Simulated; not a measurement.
C10H16N2NiO2⁺, that is cis-Ni(acnac)2 with one electron fewer. Total charge 1; doublet. Geometry PBE-D4/def2-SVP, that of the neutral singlet; atoms count from 1.

Cartesian coordinates in Å:
```
Ni -0.050 -0.003 -0.003
O -1.545 0.905 0.657
C -1.570 1.895 1.477
C -2.955 2.400 1.811
C -0.434 2.497 2.046
C 0.879 2.056 1.761
C 2.057 2.751 2.410
N 1.129 1.043 0.937
H -2.937 3.249 2.518
H -3.472 2.710 0.879
H -3.556 1.574 2.245
H -0.568 3.339 2.736
H 1.732 3.578 3.067
H 2.740 3.168 1.641
H 2.646 2.036 3.022
H 2.134 0.850 0.839
O -1.335 -1.006 -0.920
C -1.142 -1.990 -1.724
C -2.406 -2.581 -2.306
C 0.116 -2.510 -2.073
C 1.322 -1.982 -1.557
C 2.643 -2.590 -1.978
N 1.349 -0.960 -0.706
H -2.203 -3.438 -2.976
H -3.075 -2.909 -1.485
H -2.956 -1.800 -2.870
H 0.168 -3.355 -2.771
H 2.500 -3.447 -2.660
H 3.213 -2.944 -1.093
H 3.273 -1.837 -2.497
H 2.304 -0.701 -0.427
```

Single mean-field runs in def2-TZVP are fitted with def2-universal-jkfit.

(1) Estimate the Mulliken populations of the heavy atoms from the PBE0/def2-TZVP orbitals of the program.

(2) Where does the spin sit?

(3) And the Mayer bond orders between heavy atoms (over 0.3)?

## Answers

(1) 
```tsv
atom	charge (e)	spin (α − β)	d electrons
Ni1	0.35	0.35	8.47
O2	-0.31	0.10	–
C3	0.33	-0.05	–
C4	-0.39	0.00	–
C5	-0.30	0.23	–
C6	0.21	-0.08	–
C7	-0.43	0.00	–
N8	-0.19	0.15	–
O17	-0.31	0.10	–
C18	0.33	-0.05	–
C19	-0.39	0.00	–
C20	-0.30	0.23	–
C21	0.21	-0.08	–
C22	-0.43	0.00	–
N23	-0.19	0.15	–
```
Mulliken values depend strongly on the basis.

(2) Summed by element: Ni 0.35, O 0.19, C 0.20, N 0.31, H -0.06, of 1 unpaired in all. Largest on single atoms: Ni1 0.35, C20 0.23, C5 0.23.

(3) Ni1–O2 0.68 (1.87 Å); Ni1–N8 0.80 (1.84 Å); Ni1–O17 0.68 (1.87 Å); Ni1–N23 0.80 (1.84 Å); O2–C3 1.45 (1.29 Å); C3–C4 0.98 (1.51 Å); C3–C5 1.34 (1.41 Å); C5–C6 1.38 (1.41 Å); C6–C7 0.95 (1.51 Å); C6–N8 1.49 (1.33 Å); O17–C18 1.45 (1.29 Å); C18–C19 0.98 (1.51 Å); C18–C20 1.34 (1.41 Å); C20–C21 1.38 (1.41 Å); C21–C22 0.95 (1.51 Å); C21–N23 1.49 (1.33 Å).
